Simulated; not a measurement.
Reactions of C₂H₇BOSi, SMILES `B[SiH2]C=CO`.

Isolated molecules relaxed with PBE0-D4/def2-TZVP; ΔE leaves out vibrations. CCSD(T)/CBS adds triple-zeta CCSD(T) − MP2 to the extrapolated MP2 energy (def2 sets, frozen cores). This one scheme is used for every species. Double bonds are as drawn, so ΔE can hold a change between cis and trans. Each species was taken in one conformer, which may not be the lowest. Close contacts that the SMILES don't draw, and that count in the energies: Cl···B 2.28 Å in `B[SiH2][SiH2]Cl`.

Order these by ΔE at CCSD(T)/CBS, lowest first. (Best estimate.)
A. `B[SiH2]/C=C/O` + `C=C[SiH2]Cl` → `B[SiH2][SiH2]Cl` + `C=C/C=C\O`
B. `B[SiH2]/C=C/O` + `BNC` → `BN(B)C` + `O/C=C/[SiH3]`
C. `B[SiH2]/C=C/O` + `B[SiH2]O` → `BO[SiH2]B` + `O/C=C/[SiH3]`
D. `B[SiH2]/C=C/O` + `C[CH]1[CH2][AlH]1` → `[BH2][Al]1[CH2][CH]1C` + `O/C=C/[SiH3]`
E. `B[SiH2]/C=C/O` + `COC(O)S` → `BSC(O)OC` + `O/C=C/[SiH3]`
F. `B[SiH2]/C=C/O` + `CC=N` → `BN=CC` + `O/C=C/[SiH3]`
G. `B[SiH2]/C=C/O` + `BC` → `B[SiH2]C` + `B/C=C/O`
H. `B[SiH2]/C=C/O` + `[SiH3]C[SiH2]Cl` → `B[SiH2]C[SiH3]` + `O/C=C/[SiH2]Cl`

C (-175.7 kJ/mol), F (-153.1 kJ/mol), E (-144.8 kJ/mol), B (-132.2 kJ/mol), G (-46.5 kJ/mol), D (-27.3 kJ/mol), H (-4.4 kJ/mol), A (+15.6 kJ/mol).

Largest T1 diagnostic: 0.020, for `[BH2][Al]1[CH2][CH]1C`.

Wall times of runs on species here (7 to 13 atoms): PBE0-D4/def2-TZVP relaxation (21 runs), 4.7 to 78 s each on 2 to 4 threads, plus one NVIDIA H100 GPU for 2 of the runs; PBE0-D4/def2-TZVP vibrational analysis (13 runs), 28 s to 3.5 min each on 2 to 4 threads. They ran on various AMD EPYC, Arm Neoverse and Intel Xeon processors (where recorded). Some hosts and some GPUs were shared with other jobs. The program was a development build.
